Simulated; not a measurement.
Species: Lv CXIV. Configuration: [He] 2s1 (not the ground configuration).

All-electron calculation, scalar-relativistic Kohn-Sham, PBEsol, spin-polarised, spherical densities, point nucleus; open shells are filled with parallel spins first (spin-orbit coupling, left out, can overturn this in heavy ions). Program: a radial shooting solver on a logarithmic mesh with Libxc functionals.

Energy parts (hartree):
| part | energy |
|---|---|
| total | -19718.3562 |
| kinetic | 36389.3900 |
| electron-nucleus | -56286.5466 |
| Hartree | 306.7325 |
| exchange-correlation | -127.9320 |

Orbitals (lengths in bohr, moments of r in powers of bohr; r(max) is where P^2 peaks):
orbital  occ.  eigenvalue (hartree)    r(max)      <r^4>
1s up       1             -8595.640  0.004621  4.636e-08
1s down     1             -8593.165  0.004622  4.631e-08
2s up       1             -2258.698   0.03086  4.887e-06
2s down     0             -2251.820   0.03085  4.896e-06

The highest occupied level is 2s up at -61462 eV. Spin moment in Bohr magnetons: 1. Summed over all electrons, <r^2> = 0.001882 bohr^2, which gives a Langevin (diamagnetic) susceptibility term of -0.00149 x 10^-6 cm^3/mol. The density falls to 0.001 e/bohr^3 at r = 0.16 bohr.

Run time: the calculation behind this needed 0.05 s (wall time) on one thread of Arm Neoverse V2. The host was shared, so the time is rough.
